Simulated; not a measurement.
Program: an electronic-structure code. Geometries: PBE0-D4/def2-TZVP. ΔE: electronic, gas phase. CCSD(T)/CBS is the MP2 limit (def2-TZVPP, def2-QZVPP) plus CCSD(T) − MP2 in def2-TZVPP, frozen cores. DFT in def2-TZVPP. B3LYP here is the variant with VWN-RPA as its local correlation; programs differ in this. For Br outer-core shells are correlated without core-valence functions, which leaves a few kJ/mol of doubt a bond. Scalar relativity is left out up to krypton. One conformer a species, not always the lowest.

Consider the formal exchange of groups at a B–C bond: `COB(C)Br` + `CC1(S)C=N1` → `COB(S)Br` + `CC1(C)C=N1`.

`COB(C)Br`:

Z-matrix (Å, degrees):
```
C
O 1 1.413
H 1 1.091 2 108.5
H 1 1.091 2 108.2 3 118.1
H 1 1.091 2 111.7 3 -121.0
B 2 1.336 1 127.9 3 115.8
Br 6 1.959 2 120.7 1 0.2
C 6 1.558 2 121.0 1 -179.7
H 8 1.094 6 110.6 2 -123.1
H 8 1.091 6 111.8 2 -1.4
H 8 1.094 6 110.4 2 119.8
```

`CC1(S)C=N1`:

```xyz
10

C    -0.810   -0.840    0.642
C     0.042    0.073   -0.189
S    -0.947    0.961   -1.404
C     1.328    0.555    0.219
N     1.417   -0.388   -0.605
H    -1.340   -1.553    0.004
H    -1.553   -0.273    1.209
H    -0.187   -1.398    1.342
H     0.073    1.623   -1.969
H     1.978    1.240    0.752
```

`COB(S)Br`:

Z-matrix (Å, degrees):
```
C
O 1 1.418
H 1 1.093 2 110.7
H 1 1.093 2 110.7 3 -121.3
H 1 1.089 2 107.4 3 119.3
B 2 1.338 1 122.1 3 60.7
Br 6 1.928 2 116.9 1 -179.9
S 6 1.812 2 121.7 1 0.0
H 8 1.340 6 95.8 2 180.0
```

`CC1(C)C=N1`:

```xyz
12

C     0.026    1.343   -0.361
C     0.141   -0.048    0.197
C    -0.335   -1.147   -0.713
C     0.283   -0.270    1.618
N     1.385   -0.347    1.034
H    -1.019    1.596   -0.568
H     0.426    2.083    0.334
H     0.577    1.425   -1.303
H    -1.399   -1.033   -0.939
H    -0.183   -2.128   -0.262
H     0.208   -1.119   -1.663
H    -0.109   -0.356    2.626
```

```tsv
level	ΔE (kcal/mol)
PBE-D4	-13.9
ωB97X-V	-14.6
ωB97M-V	-14.3
B3LYP	-13.8
HF/def2-TZVPP	-14.9
SCS-MP2/def2-TZVPP	-15.3
HF/def2-QZVPP	-14.7
CCSD/CBS(def2)	-14.6
```

What does CCSD(T)/CBS give? (An estimate is asked.)

Computed: -14.6 kcal/mol. The listed levels differ from it by 0.7, 0.0, 0.3, 0.8, -0.3, -0.7, -0.1, 0.0 kcal/mol.

Largest T1 diagnostic among the species: 0.012.

CCSD(T)/CBS has its own doubt, a few kJ/mol and more with outer-core shells, so smaller differences from it don't rank the levels.

Wall times of runs on species here (9 to 12 atoms): PBE-D4/def2-TZVPP single point (4 runs), 1.8 to 4.5 s each; wB97X-V/def2-TZVPP single point (4 runs), 5.5 to 15 s each; wB97M-V/def2-TZVPP single point (4 runs), 7.5 to 22 s each; MP2/def2-QZVPP single point (4 runs), 15 to 47 s each; PBE0-D4/def2-TZVP relaxation (4 runs), 16 to 39 s each; PBE0-D4/def2-TZVP vibrational analysis (2 runs), 3 to 5.1 min each. They ran on 4 threads of Arm Neoverse V2 (where recorded). Some hosts were shared, so the times are rough. The program was a development build.
